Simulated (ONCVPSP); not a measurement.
**Cr (Z = 24) ONCV: all-electron and pseudo phase curves**

| Property | Result |
| --- | --- |
| Element | Cr (Z = 24) |
| Generator | ONCVPSP 4.0.1 |
| Type | optimised norm-conserving Vanderbilt (ONCV) |
| Functional | revPBE |
| Relativity | scalar-relativistic |
| Frozen core | [Ne] |
| Valence charge | 14 |
| Reference configuration | 3s2 3p6 3d5 4s0.5 4p0.5 |
| Partial waves | 3s+4s: rc 1.50 bohr, ncon 4, nbas 8, qcut 7.2 1/bohr, 2 projectors; 3p+4p: rc 1.65 bohr, ncon 4, nbas 7, qcut 6.8 1/bohr, 2 projectors; 3d: rc 1.75 bohr, ncon 5, nbas 9, qcut 8 1/bohr, 1 projector |
| Local potential | polynomial inside 0.95 bohr (lpopt 5, dvloc0 6 Ha) |
| Core correction | polynomial model core, fcfact 0.6 |

The phase is arctan(r·R′/R) of the radial function R(r), unwrapped; energies in Ha, scanned from -4 to 5 Ha. A pole is an energy at which the radial function vanishes at the test radius. The pseudo phase is shifted by a multiple of π to meet the all-electron one at the reference energy, and phase errors are pseudo minus all-electron; the curves can meet again beyond the range given. Levels narrower than the energy grid can be missing from the lists of poles.

For each channel, where are the poles, and over which energies does the pseudopotential scatter like the atom?

```json
{"channel": "s", "radius (bohr)": "1.52", "reference energy (Ha)": "-0.16", "poles, all-electron": "-2.28", "poles, pseudo": "-2.28", "unbroken range about the reference energy with phases within 0.05 rad": "the whole range", "phase error 1 Ha above the reference energy (rad)": "-0.000"}
{"channel": "p", "radius (bohr)": "1.67", "reference energy (Ha)": "-0.05", "poles, all-electron": "-1.35", "poles, pseudo": "-1.35", "unbroken range about the reference energy with phases within 0.05 rad": "the whole range", "phase error 1 Ha above the reference energy (rad)": "-0.000"}
{"channel": "d", "radius (bohr)": "1.78", "reference energy (Ha)": "-0.13", "poles, all-electron": "0.35", "poles, pseudo": "0.36", "unbroken range about the reference energy with phases within 0.05 rad": "below 1.1", "phase error 1 Ha above the reference energy (rad)": "+0.029"}
```

Phases in the p channel:

```csv
E (Ha),all-electron,pseudo
-3.98,1.240,1.240
-3.74,1.216,1.216
-3.50,1.186,1.186
-3.26,1.146,1.146
-3.02,1.089,1.089
-2.78,1.001,1.001
-2.54,0.843,0.842
-2.30,0.490,0.490
-2.06,-0.335,-0.335
-1.82,-1.100,-1.100
-1.58,-1.419,-1.419
-1.34,-1.574,-1.574
-1.10,-1.669,-1.669
-0.86,-1.740,-1.740
-0.62,-1.802,-1.802
-0.38,-1.861,-1.861
-0.14,-1.925,-1.925
0.10,-1.998,-1.998
0.34,-2.088,-2.088
0.58,-2.206,-2.206
0.82,-2.370,-2.370
1.06,-2.604,-2.604
1.30,-2.927,-2.928
1.54,-3.310,-3.312
1.78,-3.662,-3.664
2.02,-3.926,-3.928
2.26,-4.109,-4.111
2.50,-4.237,-4.239
2.74,-4.329,-4.331
2.98,-4.398,-4.400
3.22,-4.452,-4.454
3.46,-4.495,-4.497
3.70,-4.530,-4.532
3.94,-4.559,-4.562
4.18,-4.585,-4.588
4.42,-4.607,-4.610
4.66,-4.627,-4.630
4.90,-4.645,-4.648
```

Run time: the ONCVPSP run behind this took 5 s on one thread (processor not recorded).
